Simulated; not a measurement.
Isolated molecules relaxed with PBE0-D4/def2-TZVP; ΔE leaves out vibrations. CBS: MP2 limit from def2 TZ/QZ plus the TZ coupled-cluster correction, frozen cores. Functionals use def2-TZVPP. For Ga outer-core shells are correlated without core-valence functions, which leaves a few kJ/mol of doubt a bond. Scalar relativity is left out up to krypton. Each species was taken in one conformer, which may not be the lowest.

Reaction (cleavage of the Si–Ga bond): `[SiH3][GaH][SH]` + `O=C(O)O` → `O=C(O)O[SiH3]` + `[SH][GaH2]`

`[SiH3][GaH][SH]`:

Cartesian coordinates in Å:
```
Si -0.799 0.691 0.792
Ga 0.064 -1.070 -0.599
S 2.048 -0.809 -1.523
H 0.159 1.827 0.864
H -1.042 0.192 2.174
H -2.091 1.198 0.253
H -0.610 -2.436 -0.960
H 2.271 0.407 -1.000
```

`O=C(O)O`:

Cartesian coordinates in Å:
```
O -0.035 0.727 1.098
C -0.003 0.065 0.098
O 0.958 0.098 -0.822
O -0.923 -0.822 -0.273
H 1.601 0.749 -0.517
H -1.598 -0.816 0.416
```

`O=C(O)O[SiH3]`:

Cartesian coordinates in Å:
```
O 0.090 -1.082 -1.175
C 0.512 -0.948 -0.055
O 1.290 -1.825 0.576
O 0.270 0.092 0.724
Si -0.708 1.320 0.090
H 1.431 -2.556 -0.038
H -0.067 1.914 -1.103
H -0.766 2.295 1.200
H -2.053 0.789 -0.219
```

`[SH][GaH2]`:

Cartesian coordinates in Å:
```
S -0.954 1.260 -0.229
Ga 0.582 -0.240 0.245
H -1.788 0.391 -0.822
H 1.839 0.308 0.987
H 0.321 -1.719 -0.180
```

| level | ΔE (kcal/mol) |
| --- | --- |
| r2SCAN-D4 | -12.6 |
| ωB97M-V | -14.6 |
| r2SCANh | -12.7 |
| CCSD/def2-TZVPP | -14.5 |

**Question.** What does CCSD(T)/CBS give? (Best estimate.)

**Answer.** Computed: -13.8 kcal/mol. The listed levels differ from it by 1.2, -0.8, 1.1, -0.7 kcal/mol.

Largest T1 diagnostic among the species: 0.014.

Leaving LDA and LC-ωPBE aside and taking each functional with its dispersion term where it has one, the values, not all of them listed here, spread over 6.9 kcal/mol, from CAM-B3LYP-D4 to PBE-D4. LDA lies −1.3 kcal/mol from PBE without D4. From PBE to PBE0 (25 % exact exchange), in def2-TZVPP and without D4, ΔE moves by −1.6 kcal/mol.

CCSD(T)/CBS has its own doubt, a few kJ/mol and more with outer-core shells, so smaller differences from it don't rank the levels.

Wall-clock times of runs on species here (5 to 9 atoms): PBE-D4/def2-TZVPP single point (4 runs), 1.2 to 3.3 s each; CAM-B3LYP-D4/def2-TZVPP single point (4 runs), 1.6 to 4.8 s each; B3LYP-D4/def2-TZVPP single point (4 runs), 1.9 to 6 s each; B97M-V/def2-TZVPP single point (4 runs), 4 to 12 s each; PBE0-D4/def2-TZVP relaxation (4 runs), 8.5 to 70 s each; PBE0-D4/def2-TZVP vibrational analysis (4 runs), 30 s to 2.8 min each. They ran on 2 threads of various Arm Neoverse and Intel Xeon processors (where recorded). Some hosts were shared with other jobs. The program was a development build.
